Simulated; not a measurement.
Cf XXIX, configuration [Xe] 4f14 5d2. Calculated with a radial shooting solver on a logarithmic mesh with Libxc functionals: scalar-relativistic Kohn-Sham, PBE, spin-unpolarised, spherical densities, point nucleus.

Unscreened Slater integrals over Kohn-Sham orbitals (hartree). Empty in this configuration: 6s.

integral      value
F0(5d,5d)    1.3404
F2(5d,5d)   0.71167
F4(5d,5d)   0.49332
F0(5d,5p)    1.3918
F2(5d,5p)   0.73751
G1(5d,5p)   0.92951
G3(5d,5p)   0.59368
F0(5d,5s)    1.4456
G2(5d,5s)   0.67239
F0(5d,4f)    1.6686
F2(5d,4f)   0.50874
F4(5d,4f)   0.25913
G1(5d,4f)   0.14561
G3(5d,4f)   0.15745
G5(5d,4f)   0.13368
F0(5d,6s)    1.0622
G2(5d,6s)   0.17512
F0(5p,5p)    1.4528
F2(5p,5p)   0.78315
F0(5p,5s)    1.5173
G1(5p,5s)    1.0004
F0(5p,4f)    1.7750
F2(5p,4f)   0.58255
G2(5p,4f)   0.17523
G4(5p,4f)   0.16515
F0(5p,6s)    1.0837
G1(5p,6s)   0.11924
F0(5s,5s)    1.5968
F0(5s,4f)    1.9139
G3(5s,4f)   0.22257
F0(5s,6s)    1.1071
G0(5s,6s)  0.077728
F0(4f,4f)    2.9316
F2(4f,4f)    1.5323
F4(4f,4f)   0.99452
F6(4f,4f)   0.72583
F0(4f,6s)    1.2177
G3(4f,6s)  0.062900
F0(6s,6s)   0.93408

Derived for the open shells (J is the average intra-shell exchange parameter used in DFT+U). 5d: Racah B = F2/49 - 5 F4/441 = 0.008931 hartree, C = 35 F4/441 = 0.03915 hartree, C/B = 4.38, F4/F2 = 0.693, J = (F2 + F4)/14 = 0.08607 hartree.

Run time: the calculation behind this took 0.17 s of wall time on one thread (processor not recorded).
